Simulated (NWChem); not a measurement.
```tsv
	SMILES	formula	geometry optimised at
A	[SiH3][O][GaH2]	GaSiH5O	PBE0/def2-SVP
B	[Br][Ge][I]	GeIBr, singlet	PBE0/def2-SVP
C	C=CBr	C2H3Br	PBE0/def2-SVP
D	[GeH][I]	GeHI, singlet	PBE0/def2-SVP
```

Problem. Rank by vertical ionisation energy (ΔSCF), lowest first, as NWChem gives it at PBE/def2-SVP; def2 core potentials past Kr. Flexible species stand in one conformer each, which need not be the lowest.

Solution. D (8.79 eV), B (9.21 eV), C (9.53 eV), A (9.78 eV)
